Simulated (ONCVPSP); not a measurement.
**Before and after: ONCV potential for uranium (U)**

ONCVPSP 4.0.1 input, shortened (lines: element, Z, core and valence counts, functional; n l f; lmax; l rc ep ncon nbas qcut; lloc lpopt rc5 dvloc0; l nproj debl; icmod fcfact rcfact), PBEsol, scalar-relativistic:

```
  U 92.00   13    5  -116133      upf
    1    0    2.00
    2    0    2.00
    2    1    6.00
    3    0    2.00
    3    1    6.00
    3    2   10.00
    4    0    2.00
    4    1    6.00
    4    2   10.00
    4    3   14.00
    5    0    2.00
    5    1    6.00
    5    2   10.00
    5    3    3.00
    6    0    2.00
    6    1    6.00
    6    2    1.00
    7    0    2.00
    3
    0    2.50    0.00    4    7    6.10
    1    1.85    0.00    3    7    3.80
    2    4.00    0.00    4    8    4.10
    3    1.65    0.00    4    8    8.70
    4    5    1.65    0.00
    0    2    2.30
    1    2    2.20
    2    2    2.50
    3    2    3.20
    3    5.50    1.35
```

Change: s: qcut 4.3; p: qcut 2.7; d: qcut 2.9; f: qcut 6.1.

Cutoffs: the cutoffs (Ha) at which the residual kinetic energy of the hardest occupied pseudo-wave falls to 1 and 0.1 mHa per electron; they do not see the model core or the augmentation charge, which bear on the density cutoff. Errors are all-electron minus pseudo energies relative to the spin-unpolarised reference configuration.

How do hardness, ghosts and transferability respond?

The potential gets harder (40 Ha and 65 Ha → 99 Ha and 127 Ha); of the 3 tests that both files solve, the error grows in 3 and shrinks in 0 by more than 15 % and 0.3 meV (median size 13.0 → 26.5 meV); the range in which the d phases agree narrows (upper end 4.4 → 0.4); neither file shows a bound ghost.

| quantity | base | changed |
| --- | --- | --- |
| cutoff, loose | 40 Ha | 99 Ha |
| cutoff, tight | 65 Ha | 127 Ha |
| loose cutoff by channel | s 11 Ha, p 40 Ha, d 4.6 Ha, f 34 Ha | s 7.0 Ha, p 42 Ha, d 3.6 Ha, f 99 Ha |
| bound ghosts | none | none |
| GHOST(+) flags under 300 eV | s at 24.3 eV, p at 136.7 eV | s at 19.2 eV, d at 58.0 eV, p at 137.7 eV |
| tests with a reliable result | 3 of 4 | 3 of 4 |
| error for 5f3 6s2 6p6 6d1 7s1, meV [ΔE 6.75 eV] | -4.3 | -5.6 |
| error for 5f3 6s2 6p6 6d1 7s0, meV [ΔE 18.78 eV] | -13 | -26 |
| error for 5f3 6s1 6p6 6d1 7s2, meV [ΔE 52.89 eV] | -142 | -297 |
| s: phases at 2.53 bohr within 0.05 rad from the reference energy up to (Ha; the scan ends near 5) | 0.9 | 0.6 |
| p: phases at 1.88 bohr within 0.05 rad from the reference energy up to (Ha; the scan ends near 5) | 3.6 | 3.6 |
| d: phases at 4.07 bohr within 0.05 rad from the reference energy up to (Ha; the scan ends near 5) | 4.4 | 0.4 |
| f: phases at 1.68 bohr within 0.05 rad from the reference energy up to (Ha; the scan ends near 5) | to the end of the scan | to the end of the scan |
| rms error of d²Exc/dni dnj with the model core, mHa | 1.31 | 1.57 |

The phases are scanned on a grid, which can step over a narrow ghost, so a range of agreement may be shorter than given.

Cost: of two timed runs behind this, the shorter took 6.3 s of wall time and the longer 7 s, on one thread (processor not recorded).
